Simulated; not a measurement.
A set of 12 reactions (substitution), with CCSD(T)/CBS values in kJ/mol:

| reaction | ΔE |
| --- | --- |
| `CNBC=S` + H₂S → `S=CS` + `BNC` | 18.7 |
| `CO[Si](O)(F)F` + `CNCS` → `CNCSC` + `O[Si](O)(F)F` | -58.7 |
| `COC(=O)C(F)(F)F` + CH₃OH → `COC(=O)OC` + `FC(F)F` | -58.8 |
| `C[CH2][SbH][OH]` + `[OH][GaH2]` → `CC[O][GaH2]` + `[OH][SbH2]` | 80.4 |
| `C[Si](C)(O)[SiH3]` + `[SeH][InH2]` → `C[Se][InH2]` + `C[SiH](O)[SiH3]` | 60.8 |
| `CC(C)[O][AlH2]` + `BN[SiH3]` → `BN(C)[SiH3]` + `CC[O][AlH2]` | 46.6 |
| `CO[SiH2][SeH]` + `NC[SiH2]O` → `CO[SiH2]CN` + `O[SiH2][SeH]` | -0.1 |
| `OCC#CS` + H–F → `FC#CS` + CH₃OH | 136.8 |
| `CCOBCl` + `[NH2][Al]([OH])[F]` → `C[NH][Al]([OH])[F]` + `COBCl` | 55.7 |
| `CO[SiH](F)SC` + `N=CBr` → `C/N=C\Br` + `CS[SiH](O)F` | -54.1 |
| `CCBO` + NH₃ → `NCBO` + CH₄ | 16.5 |
| `C/C(F)=C(/C)F` + `[CH3][Sn][OH]` → `C[O][Sn][CH3]` + `C/C(F)=C\F` | 83.2 |

Isolated molecules relaxed with PBE0-D4/def2-TZVP; ΔE leaves out vibrations. CCSD(T)/CBS adds triple-zeta CCSD(T) − MP2 to the extrapolated MP2 energy (def2 sets, frozen cores). This one scheme is used for every species. Double bonds are as drawn, so ΔE can hold a change between cis and trans. Functionals use def2-TZVPP. B3LYP here is the variant with VWN-RPA as its local correlation; programs differ in this. Elements past krypton have def2 core potentials. For Br, Ga, In, Sb, Se, Sn outer-core shells are correlated without core-valence functions, which leaves a few kJ/mol of doubt a bond. Scalar relativity is left out up to krypton. One conformer a species, not always the lowest.

Give the mean, mean absolute and largest difference (level minus CCSD(T)/CBS, kJ/mol) for: r2SCAN-D4, ωB97X-V, ωB97M-V, PBE, r2SCAN, B3LYP, HF/def2-TZVPP, MP2/def2-TZVPP, SCS-MP2/def2-TZVPP, CCSD/def2-TZVPP, CCSD(T)/def2-TZVPP, SCS-MP2/def2-QZVPP, MP2/CBS(def2), CCSD/CBS(def2). (Estimate.)

The program gave:
```json
{"level": "r2SCAN-D4", "mean": "-4.1", "mean absolute": "5.2", "largest": "-15.9"}
{"level": "ωB97X-V", "mean": "-3.2", "mean absolute": "5.9", "largest": "-17.7"}
{"level": "ωB97M-V", "mean": "-1.8", "mean absolute": "4.2", "largest": "-14.1"}
{"level": "PBE", "mean": "-6.8", "mean absolute": "6.8", "largest": "-20.6"}
{"level": "r2SCAN", "mean": "-4.4", "mean absolute": "5.4", "largest": "-17.0"}
{"level": "B3LYP", "mean": "-5.9", "mean absolute": "7.6", "largest": "-20.9"}
{"level": "HF/def2-TZVPP", "mean": "-3.2", "mean absolute": "10.2", "largest": "-23.1"}
{"level": "MP2/def2-TZVPP", "mean": "-0.3", "mean absolute": "3.0", "largest": "-6.5"}
{"level": "SCS-MP2/def2-TZVPP", "mean": "-1.6", "mean absolute": "2.5", "largest": "-4.1"}
{"level": "CCSD/def2-TZVPP", "mean": "-0.7", "mean absolute": "3.7", "largest": "-8.2"}
{"level": "CCSD(T)/def2-TZVPP", "mean": "-1.2", "mean absolute": "2.5", "largest": "-6.4"}
{"level": "SCS-MP2/def2-QZVPP", "mean": "-0.8", "mean absolute": "1.6", "largest": "-4.2"}
{"level": "MP2/CBS(def2)", "mean": "0.8", "mean absolute": "4.9", "largest": "12.2"}
{"level": "CCSD/CBS(def2)", "mean": "0.5", "mean absolute": "1.5", "largest": "3.6"}
```

The largest T1 diagnostic in the set is 0.018, for `S=CS` (customary mark 0.02).

CCSD(T)/CBS is a level of theory with its own doubt, and the functionals carry their triple-zeta basis error, so these figures describe this set and don't rank the functionals.

Wall times of runs on species here (2 to 15 atoms): PBE0-D4/def2-TZVPP single point (47 runs), 0.15 to 14 s each on 2 to 4 threads, plus one NVIDIA H100 GPU for 3 of the runs; B97M-V/def2-TZVPP single point (37 runs), 0.45 to 33 s each on 2 to 4 threads, plus one NVIDIA H100 GPU for one of the runs; wB97M-V/def2-TZVPP single point (47 runs), 0.55 to 40 s each on 2 to 4 threads, plus one NVIDIA H100 GPU for 3 of the runs; CCSD(T)/def2-QZVPP single point (12 runs), 0.75 to 87 s each on 2 to 4 threads, plus one NVIDIA H100 GPU for 6 of the runs; PBE0-D4/def2-TZVP relaxation (47 runs), 0.6 s to 6.5 min each on 2 to 4 threads, plus one NVIDIA H100 GPU for 4 of the runs; PBE0-D4/def2-TZVP vibrational analysis (37 runs), 1.2 s to 7.5 min each on 2 to 4 threads, plus one NVIDIA H100 GPU for 2 of the runs. They ran on various AMD EPYC, Arm Neoverse and Intel Xeon processors (where recorded). Some hosts and some GPUs were shared with other jobs. The program was a development build.
